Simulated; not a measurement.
The actinium ion Ac6+, 83 electrons, occupied as [Hg] 6p3 (the NIST ground configuration). Calculated with a radial shooting solver on a logarithmic mesh with Libxc functionals: Dirac Kohn-Sham, PBE, spin-unpolarised, spherical densities, finite nucleus; open shells fill j = l - 1/2 first; Fermi nuclear charge, rms radius 5.6697 fm.

X-ray form factor f0, the Fourier transform of the density (f0(0) = 83):

sin(theta)/lambda (1/angstrom),f0 (electrons)
0.05,82.335
0.1,80.440
0.15,77.585
0.2,74.120
0.25,70.382
0.3,66.633
0.4,59.661
0.5,53.642
0.6,48.488
0.8,40.210
1,33.924
1.25,27.800
1.5,23.010
2,16.898

Time and hardware: the calculation behind this needed 0.18 s of wall time on one thread (processor not recorded).
